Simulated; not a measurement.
Og XIV, 105 electrons, occupied as [Rn] 5f13 6d6 (not the ground configuration). All-electron calculation, non-relativistic Kohn-Sham, PBE, spin-polarised, spherical densities, point nucleus; open shells are filled with parallel spins first (spin-orbit coupling, left out, can overturn this in heavy ions); relativity is left out, which matters for an element this heavy. Program: a radial shooting solver on a logarithmic mesh with Libxc functionals.

Radial electron density D(r) = 4 pi r^2 rho(r):

```
   r/bohr * D(r) (the largest magnitude, 237, reaches the edge; | marks zero)
  0.00134 |    *
 0.001787 |      *
 0.002384 |          *
 0.003154 |               *
 0.004207 |                      *
  0.00561 |                             *
 0.007483 |                                 *
 0.009981 |                                   *
  0.01321 |                                  *
  0.01761 |                                 *
  0.02349 |                                       *
  0.03133 |                                                 *
  0.04146 |                                                    *
  0.05529 |                                                *
  0.07375 |                                                 *
  0.09836 |                                                      *
   0.1312 |                                             *
   0.1736 |                                         *
   0.2315 |                                          *
   0.3088 |                       *
   0.4118 |                   *
   0.5449 |                  *
   0.7268 |        *
   0.9694 |     *
    1.293 |  *
    1.724 |*
    2.282 *
    3.043 *
```

D(r) has 5 maxima, at r = 0.00974, 0.0395, 0.0968, 0.207, 0.472 bohr, and minima at 0.0159, 0.0623, 0.160, 0.371 bohr, inside which lie 1.87, 11.37, 32.02, 61.88 electrons.

Run time: the calculation behind this took 0.35 s (wall time) on one thread (processor not recorded).
